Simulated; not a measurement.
Relaxation path of H8O2Si3 (intended: SMILES O[SiH2][Si@H](O)[SiH3]) (positions of Si3 and O4 exchanged). Level of theory: B3LYP (VWN5)/def2-TZVP, restricted.

SMILES: O[SiH2][Si@H](O)[SiH3]
```xyz
13

O      1.7110     1.5133    -0.8404
Si     1.7775     0.1276     0.1699
Si    -0.3367    -1.5149    -1.6593
O     -0.1229    -1.0293    -0.0269
Si    -1.8318     0.2626     0.6026
H      0.9808     2.0645    -0.4613
H      1.9506     0.5455     1.5691
H      2.9082    -0.7203    -0.2350
H     -0.0640    -2.2185     0.8356
H     -0.3651    -0.6682    -2.1724
H     -1.6370     0.6793     1.9991
H     -1.8830     1.4509    -0.2617
H     -3.0875    -0.4924     0.4806
```
Charge 0, spin multiplicity 1.

Energy above the end point at the optimiser's evaluations (trial steps that it rejected included):

```
evaluation | kcal/mol
        1 | ############################## 253.19
        3 | ############## 116.89
        5 | ########## 82.94
        8 | ###### 49.54
       10 | #### 36.72
       12 | ### 29.19
       14 | ### 24.58
       17 | ### 25.64
       19 | ### 22.67
       21 | ### 22.47
       23 | ### 22.45
       26 | ### 22.41
       28 | ### 22.40
       30 | ### 22.39
       32 | ### 22.39
       35 | ### 22.39
       37 | ### 22.39
       39 | ### 22.11
       41 | ## 19.10
       44 | # 6.95
       46 |  1.71
       48 |  0.66
       50 |  0.54
       53 |  0.14
       55 |  0.03
       57 |  0.01
       59 |  0.00
       62 |  0.00
       64 |  0.00
       66 |  0.00
```

Distances along the way (Å):

```json
[
 {"evaluation": "1", "Si3–H13": "3.63", "Si2–Si3": "3.24", "Si3–Si5": "3.24", "Si3–H9": "2.61"},
 {"evaluation": "14", "Si3–H13": "1.63", "Si2–Si3": "3.34", "Si3–Si5": "2.82", "Si3–H9": "2.49"},
 {"evaluation": "27", "Si3–H13": "1.65", "Si2–Si3": "3.40", "Si3–Si5": "2.82", "Si3–H9": "2.43"},
 {"evaluation": "40", "Si3–H13": "1.72", "Si2–Si3": "3.48", "Si3–Si5": "2.83", "Si3–H9": "2.38"},
 {"evaluation": "53", "Si3–H13": "2.11", "Si2–Si3": "4.10", "Si3–Si5": "3.30", "Si3–H9": "2.25"},
 {"evaluation": "66", "Si3–H13": "2.09", "Si2–Si3": "4.08", "Si3–Si5": "3.29", "Si3–H9": "2.26"}
]
```

Outcome: it ends as a complex of H6OSi2 + H2OSi (closest contact Si3···H13 2.1 Å); minimum of the loosely bound pieces (C1). On the way the run lingered on a plateau 22.39 kcal/mol above its end. Distances between the pieces and their soft modes are only loosely converged. Another start of this set ends 34.8 kcal/mol lower at this level (the intended structure, SMILES O[SiH2][Si@H](O)[SiH3]; C1).
